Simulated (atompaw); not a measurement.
## Logarithmic derivatives: copper (Cu), PAW (atompaw)

| Property | Result |
| --- | --- |
| Element | Cu (Z = 29) |
| Generator | atompaw 4.2.0.5 |
| Type | PAW |
| Functional | PBE |
| Relativity | scalar-relativistic |
| Frozen core | [Ar] |
| Valence charge | 11 |
| Reference configuration | 3d10 4s0.5 4p0 (charge +0.5) |
| Partial waves | 4s (bound): rc 2.35 bohr; 4s channel at 2.55 Ry: rc 1.95 bohr; 4p (bound, empty): rc 2.35 bohr; 4p channel at 2.45 Ry: rc 2.35 bohr; 3d (bound): rc 1.05 bohr; 3d channel at -0.25 Ry: rc 1.05 bohr |
| Local potential | bessel scheme, radius 1.70 bohr |
| Core correction | smooth core density matched at 2.05 bohr |
| Augmentation charge | sinc compensation charge, radius 2.05 bohr; PAW radius 2.35 bohr; waves and projectors: custom rrkj vanderbiltortho |

The phase is arctan(r·u′/u) with u = r·R(r), unwrapped; energies in Ry, scanned from -3 to 5 Ry. A pole is an energy at which the radial function vanishes at the test radius. The pseudo phase is shifted by a multiple of π to meet the all-electron one at the reference energy, and phase errors are pseudo minus all-electron; the curves can meet again beyond the range given. Levels narrower than the energy grid can be missing from the lists of poles.

**Question.** For each channel, where are the poles, and over which energies does the pseudopotential scatter like the atom?

**Answer.**

```
channel  radius (bohr)  reference energy (Ry)  poles, all-electron  poles, pseudo  unbroken range about the reference energy with phases within 0.05 rad  phase error 1 Ry above the reference energy (rad)
      s           2.37                  -0.60                 1.60           1.60                                                        the whole range                                             -0.000
      p           2.37                  -0.25                 2.78           2.78                                                        the whole range                                             -0.001
      d           2.37                  -0.67          -0.52, 4.87    -0.52, 4.91                                                        the whole range                                             +0.000
```

Phases in the s channel:

| E (Ry) | all-electron | pseudo |
| --- | --- | --- |
| -3.00 | 1.258 | 1.258 |
| -2.52 | 1.208 | 1.208 |
| -2.04 | 1.130 | 1.129 |
| -1.56 | 0.985 | 0.985 |
| -1.08 | 0.648 | 0.647 |
| -0.60 | -0.215 | -0.215 |
| -0.12 | -1.012 | -1.012 |
| 0.36 | -1.316 | -1.316 |
| 0.84 | -1.454 | -1.455 |
| 1.32 | -1.536 | -1.536 |
| 1.80 | -1.593 | -1.593 |
| 2.28 | -1.639 | -1.639 |
| 2.76 | -1.683 | -1.683 |
| 3.24 | -1.729 | -1.729 |
| 3.72 | -1.783 | -1.784 |
| 4.20 | -1.857 | -1.860 |
| 4.68 | -1.973 | -1.983 |

The atompaw run behind this took 2.7 s on one thread (processor not recorded).
